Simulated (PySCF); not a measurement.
Intended: CH4Si, charge -1, doublet, at a GFN2-xTB geometry (a state made from the parent by changing its charge; the spin is typed, not shown lowest) (in this run its highest filled SCF level lies above zero, so its values depend strongly on the basis, on diffuse functions most of all), MP2/STO-3G (PySCF).

The PySCF input:
```python
from pyscf import gto, scf, mp

mol = gto.Mole()
mol.atom = '''
    C    -1.160545   -0.042206    0.361801
    Si    0.557851    0.018464   -0.213228
    H    -1.786896    0.805471    0.041220
    H    -1.696400   -0.974873    0.123815
    H     1.378116   -1.094263    0.379246
    H     1.258529    1.258410    0.270099
'''
mol.basis = 'sto-3g'
mol.charge = -1
mol.spin = 1
mol.verbose = 3
mol.build()

mf = scf.UHF(mol)
mf.max_cycle = 2
mf.kernel()

pt = mp.MP2(mf)
pt.kernel()
print('E(MP2) = %.10f' % pt.e_tot)
```

The log (banner, timings and long lists left out):

```
SCF not converged.
SCF energy = -325.025992914409 after 2 cycles  <S^2> = 0.75286288  2S+1 = 2.0028608
E(UMP2) = -325.112653088403  E_corr = -0.0866601739941018
E(SCS-UMP2) = -325.120320543081  E_corr = -0.094327628672098
E(MP2) = -325.1126530884
```

Task: Diagnose this run.

Result: The correlated step ran on an unconverged SCF. The run doesn't converge: `SCF not converged.`. Mend: converge the SCF first.
```diff
 mf = scf.UHF(mol)
-mf.max_cycle = 2
 mf.kernel()
```
The mended run converges to -325.11661 Eh.
